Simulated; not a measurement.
Fractional charge and spin in the 6d shell of hassium: the spin-up occupation runs from 1 to 2 and the spin-down occupation from 1 to 2; the fullest corner is Hs3+, [Rn] 5f14 7s(up 0.5, down 0.5) 6d(up 2, down 2). All-electron calculation, scalar-relativistic Kohn-Sham, r2SCAN, spin-polarised, spherical densities, finite nucleus; meta-GGA in the generalised Kohn-Sham scheme; Fermi nuclear charge, rms radius of each element as measured or else 0.836 A^(1/3) + 0.57 fm. Program: a radial shooting solver on a logarithmic mesh with Libxc functionals. Energy (eV) above the fullest corner. The planes named below are the two flat planes that join the four corners, with an edge along up + down = one added electron.

down \ up,1,1.25,1.5,1.75,2
1,92.002,77.794,64.343,51.640,39.677
1.25,77.794,64.410,51.771,39.870,28.698
1.5,64.343,51.771,39.934,28.824,18.432
1.75,51.640,39.870,28.824,18.493,8.869
2,39.677,28.698,18.432,8.869,0.000

Corners above the fullest one (they belong to Hs4+ and the next ion): (up 2, down 1) 39.677 eV, (up 1, down 2) 39.677 eV, (up 1, down 1) 92.002 eV. With half an added electron in each spin the energy lies 0.256 eV from the planes, and with half an added electron in spin up alone -1.497 eV. The planes are only a guide here: the flat-plane condition holds for ground states with one frontier orbital, while this shell lies below other occupied shells, so the corners above the fullest one are inner-hole states and not the ground states of those ions.

Cost: 15 timed runs behind this took 0.33 to 0.34 s of wall time each (median 0.34 s), on one thread (processor not recorded).
